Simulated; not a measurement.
Input (CCSD(T)/def2-SVPD):

Input:
```yaml
crystal:
  periodic: [false, false, false]
  atoms:
    - {symbol: La, position_ang: [0.61852483, 0.42643474, 0.44592255]}
    - {symbol: Br, position_ang: [-0.67297608, 1.31558469, -1.71840510]}
    - {symbol: Br, position_ang: [-0.33433579, -2.01006412, 0.99218838]}
basis:
  gaussian:
    orbitals: def2-SVPD
total_charge: 1
magnetization: {spin_polarized: false}
correlation: {method: ccsd_t, electrons: outside_noble_gas}
output: {forces: true}
```

End of the output:

```
integrals: 0.19 GiB planned
1095 factors; integrals over basis functions are off by at most 5.2e-4 eV
mean field: 0.70 GiB planned
mean field evaluation 1: about -140823.5280 eV, gradient 3.4e1 eV
mean field evaluation 2: about -140823.6195 eV, gradient 3.4e1 eV
mean field evaluation 4: about -140827.5526 eV, gradient 1.8e0 eV
mean field evaluation 8: about -140827.5841 eV, gradient 1.7e-1 eV
mean field evaluation 16: about -140823.5281 eV, gradient 3.4e1 eV
mean field -140827.58444612 eV, -5175.3182720299 hartree, gradient 2.5e-6 eV, S^2 0.000000; 0 other end points of the search recorded, 0 dependent functions left out
32 core orbitals not correlated
reference -140827.58444612 eV, -5175.3182720299 hartree; 8, 8 occupied and 77, 77 virtual orbitals, 1095 factors
densities: 0.48 GiB planned
second order -7.68266305 eV of doubles, -0.00000000 eV of singles
coupled cluster: 0.34 GiB planned
cycle   1  -8.02149649 eV  change   -3.4e-1 eV  update   8.5e-2
cycle   2  -8.16587135 eV  change   -1.4e-1 eV  update   2.6e-2
cycle   3  -8.21159287 eV  change   -4.6e-2 eV  update   1.6e-2
cycle   4  -8.20976155 eV  change    1.8e-3 eV  update   3.6e-3
cycle   5  -8.20748861 eV  change    2.3e-3 eV  update   1.3e-3
cycle   6  -8.20729420 eV  change    1.9e-4 eV  update   4.5e-4
cycle   7  -8.20742399 eV  change   -1.3e-4 eV  update   1.5e-4
cycle   8  -8.20747924 eV  change   -5.5e-5 eV  update   5.4e-5
cycle   9  -8.20747878 eV  change    4.6e-7 eV  update   1.6e-5
cycle  10  -8.20747445 eV  change    4.3e-6 eV  update   6.5e-6
cycle  11  -8.20747451 eV  change   -6.1e-8 eV  update   2.4e-6
perturbative correction -0.29166566 eV, -0.0107185152 hartree
the calculation of the forces begins
Total energy: -140836.08358629 eV, -5175.6306096701 hartree
Atom 0 at     0.618525     0.426435     0.445923 Å, force     0.376394     0.259501     0.271360 eV/Å
Atom 1 at    -0.672976     1.315585    -1.718405 Å, force    -0.220812     0.190547    -0.396740 eV/Å
Atom 2 at    -0.334336    -2.010064     0.992188 Å, force    -0.155582    -0.450047     0.125380 eV/Å
Dipole moment:     1.328013     0.915583     0.957425 e Å
```

The spin state was set by rule; other spins were not relaxed.
